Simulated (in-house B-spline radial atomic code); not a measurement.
## No21+: [Xe] 4f14 5d10 5f1 6s2

All numbers are computed (Dirac-Kohn-Sham B3LYP, spherical fractional occupations; Fermi nucleus of rms radius 5.89892 fm) with a B-spline radial code for spherical atoms, not measured.

Z_r = [3n² - l(l+1)]/(2<r>); Z_e = n√(-2ε); the last column is Slater's effective charge. Values are occupation-weighted means over j. An effective charge above Z reflects the relativistic contraction of the inner shells.

```json
{"shell": "1s", "electrons": "2", "ε (eV)": "-150150", "<r> (bohr)": "0.01162", "Z_r": "129.06", "Z_e": "105.05", "Slater": "101.70"}
{"shell": "2s", "electrons": "2", "ε (eV)": "-29658", "<r> (bohr)": "0.04784", "Z_r": "125.41", "Z_e": "93.38", "Slater": "97.85"}
{"shell": "2p", "electrons": "6", "ε (eV)": "-24432", "<r> (bohr)": "0.04585", "Z_r": "109.05", "Z_e": "84.75", "Slater": "97.85"}
{"shell": "3s", "electrons": "2", "ε (eV)": "-8115", "<r> (bohr)": "0.1253", "Z_r": "107.74", "Z_e": "73.27", "Slater": "90.75"}
{"shell": "3p", "electrons": "6", "ε (eV)": "-6667.5", "<r> (bohr)": "0.1307", "Z_r": "95.61", "Z_e": "66.41", "Slater": "90.75"}
{"shell": "3d", "electrons": "10", "ε (eV)": "-5320", "<r> (bohr)": "0.1216", "Z_r": "86.36", "Z_e": "59.32", "Slater": "80.85"}
{"shell": "4s", "electrons": "2", "ε (eV)": "-2554.2", "<r> (bohr)": "0.2695", "Z_r": "89.05", "Z_e": "54.81", "Slater": "74.25"}
{"shell": "4p", "electrons": "6", "ε (eV)": "-2072.6", "<r> (bohr)": "0.292", "Z_r": "78.77", "Z_e": "49.37", "Slater": "74.25"}
{"shell": "4d", "electrons": "10", "ε (eV)": "-1574", "<r> (bohr)": "0.3044", "Z_r": "69.00", "Z_e": "43.02", "Slater": "62.85"}
{"shell": "4f", "electrons": "14", "ε (eV)": "-1121.5", "<r> (bohr)": "0.2928", "Z_r": "61.49", "Z_e": "36.32", "Slater": "51.45"}
{"shell": "5s", "electrons": "2", "ε (eV)": "-956.95", "<r> (bohr)": "0.5365", "Z_r": "69.90", "Z_e": "41.93", "Slater": "44.35"}
{"shell": "5p", "electrons": "6", "ε (eV)": "-791.77", "<r> (bohr)": "0.5952", "Z_r": "61.33", "Z_e": "38.14", "Slater": "44.35"}
{"shell": "5d", "electrons": "10", "ε (eV)": "-610.97", "<r> (bohr)": "0.6646", "Z_r": "51.91", "Z_e": "33.51", "Slater": "30.85"}
{"shell": "6s", "electrons": "2", "ε (eV)": "-466.51", "<r> (bohr)": "0.9807", "Z_r": "55.06", "Z_e": "35.13", "Slater": "25.50"}
{"shell": "5f", "electrons": "1", "ε (eV)": "-442.2", "<r> (bohr)": "0.752", "Z_r": "41.89", "Z_e": "28.50", "Slater": "24.00"}
```

The least bound orbital is 5f7/2 at -440.3 eV, while the most diffuse is 6s1/2 (<r> = 0.9807 bohr against 0.7559 bohr): energy order and size order differ.

Spin-orbit splittings of the orbital energies (j = l + 1/2 above j = l - 1/2 when positive): 2p 6487 eV, 3p 1538 eV, 3d 290.2 eV, 4p 424.4 eV, 4d 74.74 eV, 4f 21.1 eV, 5p 119.5 eV, 5d 19.33 eV, 5f 4.36 eV.

For the 1s electron the small component carries 16.3 % of the norm, the zero-frequency Breit interaction raises the level by 739.6 eV, self-energy by 541.6 eV, and vacuum polarisation lowers it by 159.4 eV.

The density falls to 0.001 bohr⁻³ at 1.899 bohr; Σ<r²> = 14.33 bohr² gives, by the non-relativistic formula and without the paramagnetism of open shells, a Langevin diamagnetic susceptibility of -11.35×10⁻⁶ cm³/mol.

Caution: exact exchange at fractional occupations of open shells leaves self-interaction of up to several eV.

The run behind this needed 1.7 s on one thread (processor not recorded).
